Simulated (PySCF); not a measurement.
PySCF input:

```python
from pyscf import gto, scf, dft

mol = gto.M(
    atom='''
    C    -0.00000000   -0.00000000   -1.22427249
    Cl    0.00000000    0.00000000    0.43209617
    ''',
    basis='def2-tzvpd',
    charge=1,
    spin=0,
    verbose=4,
)

mf = dft.RKS(mol, xc='m062x').density_fit(auxbasis='def2-universal-jkfit')
mf.grids.level = 4
mf.conv_tol = 1e-9
mf.max_cycle = 100
mf.max_memory = 1500
mf.kernel()
if not mf.converged:
    mf = mf.newton()
    mf.kernel(mf.make_rdm1())
mf.analyze()
```

What final total energy does it print?

-497.79218 Eh (M06-2X/def2-TZVPD).

This state (charge 1, singlet) is run at the relaxed geometry of the species with charge 0 and multiplicity 2.
